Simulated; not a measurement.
A set of 12 reactions (isomerisation), with CCSD(T)/CBS values in kJ/mol:

```csv
reaction,ΔE
`C[C]1=[CH][AlH]1` → `C#[C][AlH][CH3]`,-73.7
`CC(C)=C=S` → `C=C=C(C)S`,53.3
`CC/C=C\CC` → `CCC=C(C)C`,-12.9
`[CH3][Sn]([CH3])([F])[F]` → `C[CH2][SnH]([F])[F]`,55.5
`CC(C)CC(C)C` → `CCCC(C)CC`,7.8
`C1[CH2][GaH][SiH2]1` → `[SiH3][CH]1[CH2][GaH]1`,59.7
`BN[SiH2]C=C` → `CN1B[SiH]1C`,72.5
`C=C([SiH3])SC` → `C=CSC[SiH3]`,7.9
`C=NC[SiH3]` → `C1NC[SiH2]1`,8.1
`B[SiH](B)O` → `BOB[SiH3]`,-188.3
`CBNC[SiH3]` → `CCBN[SiH3]`,-76.0
`OC/C(O)=N\[SiH3]` → `N[SiH](C=O)CO`,9.7
```

Calculated with an electronic-structure code (gas phase, PBE0-D4/def2-TZVP geometries, no zero-point term in ΔE). CCSD(T)/CBS is the MP2 limit (def2-TZVPP, def2-QZVPP) plus CCSD(T) − MP2 in def2-TZVPP, frozen cores. This one scheme is used for every species. Double bonds are as drawn, so ΔE can hold a change between cis and trans. Functionals use def2-TZVPP. B3LYP here is the variant with VWN-RPA as its local correlation; programs differ in this. Elements past krypton have def2 core potentials. For Ga, Sn outer-core shells are correlated without core-valence functions, which leaves a few kJ/mol of doubt a bond. Scalar relativity is left out up to krypton. One conformer a species, not always the lowest. Close contacts that the SMILES don't draw, and that count in the energies: Si···N 2.31 Å in `C1NC[SiH2]1`.

(1) Give the mean, mean absolute and largest difference (level minus CCSD(T)/CBS, kJ/mol) for: PBE-D4, PBE0-D4, B3LYP-D4, B2PLYP, PBE, PBE0, B3LYP, MP2/def2-TZVPP, SCS-MP2/def2-TZVPP, CCSD/def2-TZVPP, CCSD(T)/def2-TZVPP, SCS-MP2/def2-QZVPP, MP2/CBS(def2), CCSD/CBS(def2). (Estimate.)

The largest T1 diagnostic in the set is 0.017, for `[SiH3][CH]1[CH2][GaH]1` (customary mark 0.02).

CCSD(T)/CBS is a level of theory with its own doubt, and the functionals carry their triple-zeta basis error, so these figures describe this set and don't rank the functionals.

## Answers

(1) The program gave:
| level | mean | mean absolute | largest |
| --- | --- | --- | --- |
| PBE-D4 | 0.7 | 9.5 | -31.7 |
| PBE0-D4 | 1.2 | 9.8 | 29.1 |
| B3LYP-D4 | 0.2 | 4.7 | -13.9 |
| B2PLYP | 0.4 | 3.4 | 9.5 |
| PBE | 0.4 | 9.1 | -31.7 |
| PBE0 | 1.0 | 9.8 | 27.6 |
| B3LYP | -0.3 | 4.8 | 14.2 |
| MP2/def2-TZVPP | 1.3 | 5.5 | 18.2 |
| SCS-MP2/def2-TZVPP | 1.1 | 4.8 | 14.4 |
| CCSD/def2-TZVPP | 1.3 | 3.6 | 16.9 |
| CCSD(T)/def2-TZVPP | 1.5 | 2.7 | 9.4 |
| SCS-MP2/def2-QZVPP | 0.3 | 3.6 | 10.7 |
| MP2/CBS(def2) | -0.1 | 4.3 | -9.2 |
| CCSD/CBS(def2) | -0.1 | 2.3 | 7.5 |

Wall times of runs on species here (9 to 23 atoms): PBE-D4/def2-TZVPP single point (24 runs), 0.9 to 8 s each on 2 to 4 threads, plus one NVIDIA H100 GPU for 6 of the runs; B3LYP-D4/def2-TZVPP single point (24 runs), 1.6 to 12 s each on 2 to 4 threads, plus one NVIDIA H100 GPU for 6 of the runs; PBE0-D4/def2-TZVP relaxation (24 runs), 6.5 to 94 s each on 2 to 4 threads, plus one NVIDIA H100 GPU for 6 of the runs; PBE0-D4/def2-TZVP vibrational analysis (9 runs), 1.9 to 5.1 min each on 2 to 4 threads. They ran on various AMD EPYC, Arm Neoverse and Intel Xeon processors (where recorded). Some hosts and some GPUs were shared with other jobs. The program was a development build.
